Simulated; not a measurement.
Reactions of `C[SiH](O)O[SiH3]`.

Computed with an electronic-structure code on PBE0-D4/def2-TZVP structures; ΔE is electronic, products minus reactants. CBS: MP2 limit from def2 TZ/QZ plus the TZ coupled-cluster correction, frozen cores. This one scheme is used for every species, atoms too. Open shells (•) are unrestricted, without spin–orbit coupling. Spin–orbit coupling would lower the free atoms: a little for C, O, Si. def2 core potentials past Kr. For Te outer-core shells are correlated without core-valence functions, so the limit isn't a true one: a few kJ/mol of doubt a bond, and 10 to 20 or more in all where bonds break to atoms. Each species was taken in one conformer, which may not be the lowest.

```json
{"reaction": "`C[SiH](O)O[SiH3]` + `NC(O)(F)F` → `NC(F)(F)O[SiH3]` + `C[SiH](O)O`", "CCSD/CBS(def2) (kJ/mol)": "21"}
{"reaction": "`C[SiH](O)O[SiH3]` + `[AlH3]` → `C[SiH]([AlH2])O[SiH3]` + H₂O", "CCSD/CBS(def2) (kJ/mol)": "129"}
{"reaction": "`C[SiH](O)O[SiH3]` → CH₃OH + `[SiH]O[SiH3]`", "CCSD/CBS(def2) (kJ/mol)": "416"}
{"reaction": "`C[SiH](O)O[SiH3]` + `OC[TeH]` → `[SiH3]OC[TeH]` + `C[SiH](O)O`", "CCSD/CBS(def2) (kJ/mol)": "21"}
{"reaction": "`C[SiH](O)O[SiH3]` → `C[SiH2][SiH](O)O`", "CCSD/CBS(def2) (kJ/mol)": "135"}
{"reaction": "`C[SiH](O)O[SiH3]` + `C=C` → `C=C[SiH](C)O[SiH3]` + H₂O", "CCSD/CBS(def2) (kJ/mol)": "108"}
{"reaction": "`C[SiH](O)O[SiH3]` → C• + 8 H• + 2 O• + 2 Si•", "CCSD/CBS(def2) (kJ/mol)": "4772"}
```

Question: Give the CCSD(T)/CBS values in the same order. (Estimate.)

Answer: The calculation gave: 20, 127, 417, 19, 132, 105, 4824 kJ/mol.

Largest T1 diagnostic: 0.014, for `[SiH]O[SiH3]`.

Wall-clock times of runs on species here (3 to 16 atoms): PBE0-D4/def2-TZVP relaxation (14 runs), 0.8 s to 3.1 min each on 2 to 4 threads, plus one NVIDIA H100 GPU for 3 of the runs; PBE0-D4/def2-TZVP vibrational analysis (9 runs), 0.8 s to 7.6 min each on 2 to 3 threads, plus one NVIDIA H100 GPU for one of the runs. They ran on various AMD EPYC and Arm Neoverse processors (where recorded). Some hosts and some GPUs were shared, so the times are rough. The program was a development build.
